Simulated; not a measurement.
Someone proposes this structure and relaxes it. [Mo(O)3]+ (intended: bonds Mo1–O2, Mo1–O3, Mo1–O4), positions of Mo1 and O2 exchanged.

```xyz
4

Mo    -1.1292    -1.1934    -0.1367
O      0.0000     0.0000     0.0000
O     -0.0752     1.3223    -0.9817
O      1.2044    -0.1290     1.1184
```
Charge +1, spin multiplicity 2.

Problem. What does the optimisation end at, by B3LYP (VWN5)-D3(BJ)/def2-TZVP with def2 ECPs, unrestricted?

Solution. After 24 energy evaluations the energy has fallen by 222.1 kcal/mol and it rearranges. Against the start: Newly counted as bonds: Mo1–O3 (2.86 → 1.87 Å), Mo1–O4 (2.86 → 1.64 Å), O2–O3 (1.65 → 1.42 Å). The end point (Cs): minimum.

Final geometry:
Bond lengths (Å): Mo1–O2 1.870, Mo1–O3 1.870, Mo1–O4 1.639, O2–O3 1.418; angles (°): O2–Mo1–O3 44.6, O2–Mo1–O4 114.2, O3–Mo1–O4 114.2, Mo1–O2–O3 67.7, Mo1–O3–O2 67.7.

Another start of this set ends 24.6 kcal/mol lower at this level (the intended structure, bonds Mo1–O2, Mo1–O3, Mo1–O4; Cs). At the end point <S²> = 0.76. The run left the plane of its flat start without a push: numerical noise or an electronic solution of lower symmetry broke it. Spin–orbit coupling is left out, which matters for heavy atoms. The multiplicity was held at 2; other spin states were not compared, and one may lie lower. Bonds are judged by distance (1.2 times the sum of covalent radii, 1.32 for bridging hydrogen, 1.5 where pieces are held stiffly; atoms across a flat four-ring of two O, N, S or halogen bridges, and doubly bridged s-block atoms, are not joined).
